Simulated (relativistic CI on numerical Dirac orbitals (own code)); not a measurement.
# Sensitivity of the levels of U77+ to α

Calculated at this level of theory: Dirac-Coulomb-Breit CI, KLI orbitals optimised for each configuration, derivatives by finite differences, unscaled Slater integrals, QED left out (own radial code, finite nucleus).

CI space (outside the closed core [Ne]): 3s2 3p3, 3s2 3p2 3d, 3s 3p4, 3s2 3p 3d2, 3p5, 3s 3p3 3d, 3p3 3d2, 3s 3p2 3d2. Levels of other configurations are missing.

With x = (α/α₀)² − 1 an excitation energy changes as ω = ω₀ + qx; K = 2q/ω₀ is the relative enhancement. Terms are leading LS components, so labels can repeat.

Lowest level 3s2 3p3 2P°_3/2.

```
            Level  ω₀ (cm⁻¹)   q (cm⁻¹)
3s2 3p2 3d 2D_3/2    2487199     216600
3s2 3p2 3d 2D_5/2    4428224  2.098e+06
  3s2 3p3 4S°_3/2    8210676   1.17e+07
  3s2 3p3 2D°_5/2    8329107  1.168e+07
  3s2 3p3 2P°_1/2    8498059  1.171e+07
    3s 3p4 4P_5/2   10320574  1.244e+07
3s2 3p2 3d 4F_3/2   10557233  1.213e+07
    3s 3p4 2S_1/2   10633547  1.229e+07
3s2 3p2 3d 4F_5/2   10651425  1.189e+07
3s2 3p2 3d 4D_1/2   10699913    1.2e+07
3s2 3p2 3d 4D_3/2   10726024  1.202e+07
3s2 3p2 3d 2G_7/2   10777809  1.186e+07
3s2 3p2 3d 2D_5/2   11127666    1.2e+07
3s2 3p2 3d 2P_1/2   11280368  1.214e+07
3s2 3p2 3d 2D_3/2   11337914  1.225e+07
3s2 3p2 3d 4D_7/2   12437964  1.375e+07
3s2 3p2 3d 2G_9/2   12572958  1.374e+07
3s2 3p2 3d 2P_3/2   12589779  1.378e+07
3s2 3p2 3d 2F_5/2   12627342  1.378e+07
3s 3p3 3d 4D°_5/2   12763253  1.269e+07
3s 3p3 3d 4D°_3/2   12782653  1.268e+07
3s2 3p2 3d 2D_5/2   12808792  1.375e+07
3s 3p3 3d 4P°_1/2   12814635  1.271e+07
```

At this charge energies of transitions that change n are usually good to better than 1 %, and those within a shell (Δn = 0) to a few per cent.

**Question.** Which transition from the lowest level has the largest |K|?

**Answer.** 3s2 3p3 4S°_3/2 at 8210676 cm⁻¹, K = 2.85.
